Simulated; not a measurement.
Input:

Input:
```yaml
crystal:
  periodic: [false, false, false]
  atoms:
    - {symbol: Sc, position_ang: [0.38147081, 0.18478914, 0.12900399]}
    - {symbol: F, position_ang: [-0.65158491, 0.88829231, -1.12099913]}
    - {symbol: F, position_ang: [-0.23851365, -1.31946697, 0.81998983]}
basis:
  gaussian:
    orbitals: def2-TZVPD
hamiltonian:
  xc: {name: wB97M-V}
magnetization: {spin_polarized: true, initial_magnetization: 1}
```

Question: Which total energy does the run end on?

Answer: -960.51930 Eh (wB97M-V/def2-TZVPD). The basis has 128 functions.

This state (charge 0, doublet) is run at the relaxed geometry of the species with charge 1 and multiplicity 1.
